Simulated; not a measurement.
Species: C2H7B, SMILES `CBC` (charge 0, multiplicity 1).

Question: Give a relaxed geometry from PBE-D3(BJ)/def2-TZVP.

Answer: the end point of this relaxation (outside a Z-matrix the atoms follow the SMILES, hydrogens last).
Z-matrix (Å, degrees):
```
B
H 1 1.2106
C 1 1.5615 2 118.20
H 3 1.0998 1 115.33 2 165.68
H 3 1.1006 4 109.91 1 130.29
H 3 1.1099 4 106.71 5 112.91
C 1 1.5616 2 118.17 3 -179.97
H 7 1.0998 1 115.35 2 166.06
H 7 1.1007 8 109.89 1 130.19
H 7 1.1099 8 106.76 9 112.89
```
